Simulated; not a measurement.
A set of 12 reactions (ligand exchange), with CCSD(T)/CBS values in kJ/mol:

```tsv
reaction	ΔE
`C#[C][Ga]([F])[F]` + H–F → `[F][Ga]([F])[F]` + `C#C`	-20.9
`C=C[Si](Cl)(Cl)Cl` + CH₃OH → `CO[Si](Cl)(Cl)Cl` + `C=C`	-99.0
`C[SiH2][SiH2]Br` + H–F → `C[SiH2][SiH2]F` + HBr	-21.2
`[F][Zr]([Cl])([Cl])[Br]` + HCl → `[Cl][Zr]([Cl])([Cl])[Br]` + H–F	9.7
`C[CH2][GeH2][SiH3]` + HCl → `[SiH3][GeH2][Cl]` + `CC`	-86.8
`CNB(C)N` + H₂S → `CB(N)S` + CH₃NH₂	26.6
`[SiH3][NH][SnH3]` + `C=NCS` → `C=NCS[SiH3]` + `[NH2][SnH3]`	0.4
`O[SiH2][SiH2]F` + H–F → `F[SiH2][SiH2]F` + H₂O	-40.1
`[SiH3]S[SiH2]Cl` + HBr → `Cl[SiH2]Br` + `[SiH3]S`	-24.2
`CNB(C)N` + PH₃ → `CB(N)P` + CH₃NH₂	77.6
`[SiH3]CC(Cl)Cl` + `CC(C)S` → `CC(C)S[SiH3]` + `CC(Cl)Cl`	-65.7
`[I][GeH2][I]` + H–F → `[F][GeH2][I]` + HI	34.3
```

Gas-phase electronic energies from the program, PBE0-D4/def2-TZVP geometries. CBS: MP2 limit from def2 TZ/QZ plus the TZ coupled-cluster correction, frozen cores. Small cases extrapolate CCSD(T) itself. Functionals use def2-TZVPP. B3LYP here is the variant with VWN-RPA as its local correlation; programs differ in this. def2 core potentials past Kr. For Br, Ga, Ge, I, Sn, Zr outer-core shells are correlated without core-valence functions, which leaves a few kJ/mol of doubt a bond. Scalar relativity is left out up to krypton. Each species was taken in one conformer, which may not be the lowest.

**Question.** Give the mean, mean absolute and largest difference (level minus CCSD(T)/CBS, kJ/mol) for: PBE-D4, B3LYP-D4, ωB97X-V, ωB97M-V, B2PLYP, PBE, r2SCAN, B3LYP, HF/def2-TZVPP, MP2/def2-TZVPP, SCS-MP2/def2-TZVPP, HF/def2-QZVPP, SCS-MP2/def2-QZVPP, CCSD/CBS(def2). (Estimate.)

**Answer.** The program gave:
| level | mean | mean absolute | largest |
| --- | --- | --- | --- |
| PBE-D4 | -0.9 | 5.9 | -13.9 |
| B3LYP-D4 | -2.3 | 5.2 | -10.7 |
| ωB97X-V | -2.4 | 5.9 | 17.5 |
| ωB97M-V | -1.4 | 5.2 | 12.9 |
| B2PLYP | -3.9 | 6.2 | -14.9 |
| PBE | -2.7 | 6.9 | 14.2 |
| r2SCAN | -4.1 | 6.2 | -14.2 |
| B3LYP | -5.2 | 8.7 | -19.9 |
| HF/def2-TZVPP | -7.9 | 14.2 | -30.8 |
| MP2/def2-TZVPP | -0.2 | 1.9 | -5.2 |
| SCS-MP2/def2-TZVPP | -2.0 | 3.8 | -10.2 |
| HF/def2-QZVPP | -8.5 | 15.4 | -31.8 |
| SCS-MP2/def2-QZVPP | -2.0 | 3.0 | -7.7 |
| CCSD/CBS(def2) | -0.5 | 2.1 | 3.2 |

The largest T1 diagnostic in the set is 0.015, for `[F][Zr]([Cl])([Cl])[Br]` (customary mark 0.02).

CCSD(T)/CBS is a level of theory with its own doubt, and the functionals carry their triple-zeta basis error, so these figures describe this set and don't rank the functionals.

Wall-clock times of runs on species here (2 to 15 atoms): PBE-D4/def2-TZVPP single point (40 runs), 0.2 to 9.6 s each on 2 to 4 threads, plus one NVIDIA H100 GPU for 2 of the runs; B97M-V/def2-TZVPP single point (32 runs), 0.45 to 21 s each on 2 to 4 threads; PBE0-D4/def2-TZVP relaxation (40 runs), 0.6 s to 1.9 min each on 2 to 4 threads, plus one NVIDIA H100 GPU for 2 of the runs; PBE0-D4/def2-TZVP vibrational analysis (32 runs), 0.8 s to 3.6 min each on 2 to 4 threads. They ran on various AMD EPYC, Arm Neoverse and Intel Xeon processors (where recorded). Some hosts and some GPUs were shared, and the program was a development build.
